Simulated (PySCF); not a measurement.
Species: C5H9N2S (charge +1).
Cartesian coordinates in Å at the GFN2-xTB level; atoms count from 1:
```
atom  x, y, z in Å
C1     2.0992   -0.5834    0.2042
C2     1.1090   -0.2625   -0.9255
C3     0.1038    0.7232   -0.4657
N4     0.2815    2.0030   -0.5615
S5    -0.9375    2.8564    0.0738
C6    -1.7661    1.4554    0.5074
N7    -1.0772    0.3734    0.1506
C8    -1.5226   -0.9809    0.3618
H9     2.8301   -1.3002   -0.1570
H10    2.6242    0.3170    0.5096
H11    1.6013   -1.0091    1.0719
H12    0.6203   -1.1745   -1.2688
H13    1.6611    0.1802   -1.7546
H14   -2.7190    1.4115    1.0008
H15   -0.7747   -1.5410    0.9229
H16   -2.4574   -0.9804    0.9176
H17   -1.6831   -1.4762   -0.5972
```

Definitions: NICS(0) = −σiso at the ring centroid; NICS(1) = −σiso and NICS(1)zz = −σzz at ±1 Å along the ring normal z. Level: GIAO PBE0/pcSseg-1 (PySCF, non-relativistic, gas phase) on the GFN2-xTB geometry, one conformer.

Ring bond lengths (Å), with Mayer bond orders in brackets: C3–N4 1.296 (1.58), N4–S5 1.618 (1.20), S5–C6 1.684 (1.36), C6–N7 1.331 (1.36), N7–C3 1.377 (1.01).

**Question.** Give the NICS values of each ring in ppm.

**Answer.** 
| ring | type | NICS(0) | NICS(1), two faces | NICS(1)zz, two faces | rms pucker (Å) | centre to ring atoms, mean (Å) |
| --- | --- | --- | --- | --- | --- | --- |
| C3–N4–S5–C6–N7 | 5-membered ring with 2 N and S; formal bonds all aromatic | -13.1 | -11.5 / -11.5 | -28.1 / -27.6 | 0.00 | 1.24 |

**Question.** What do they say, and how far can they be read as aromaticity?

**Answer.** 
- C3–N4–S5–C6–N7: mean NICS(1)zz -27.9 ppm, shielded. The ring is flat and has no four-coordinate atom; by the NICS criterion it is aromatic.

**Question.** Give the inner angles of the rings and the Hirshfeld charges of the ring atoms.

**Answer.** 
- C3–N4–S5–C6–N7: C3 113.7° (+0.154 e), N4 112.9° (-0.145 e), S5 91.9° (+0.365 e), C6 110.6° (+0.062 e), N7 110.9° (+0.050 e); sum 540.0° against 540° for a flat convex ring.

Timing: the PBE0/pcSseg-1 NMR shielding run behind this (17 atoms in its input) took 30 s of wall time on one thread of Intel Xeon Platinum 8581C, with a peak memory of 0.84 GiB. The host was shared with other jobs, which can slow a run.
